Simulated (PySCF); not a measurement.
F3H2NTi, multiplicity 1. Atoms are numbered in the order given.

```xyz
7

Ti     0.0461     0.0235     0.0000
F      0.4732     0.8686    -1.4764
F      0.4732     0.8686     1.4764
F      0.8677    -1.5366     0.0000
N     -1.7993    -0.2328     0.0000
H     -2.3727    -0.3466    -0.8436
H     -2.3727    -0.3466     0.8436
```
Charge 0, spin multiplicity 1.

Geometry: PBE-D3(BJ)/def2-SVP. The multiplicity is an assumed one; no other spin state was optimised. The structure was generated by enumeration; whether it is a known compound was not checked. The values are those of a single conformer.

These are PBE/def2-TZVP run with PySCF values and carry that method's errors.

ESP charges are fitted to the potential on shells at 1.4 to 2.0 van der Waals radii. Atomic charges (e):

```csv
atom,IAO,meta-Löwdin,ESP fit
Ti1,1.48,1.43,1.34
F2,-0.42,-0.41,-0.35
F3,-0.42,-0.41,-0.35
F4,-0.43,-0.42,-0.37
N5,-0.78,-0.68,-1.14
H6,0.28,0.25,0.43
H7,0.28,0.25,0.43
```
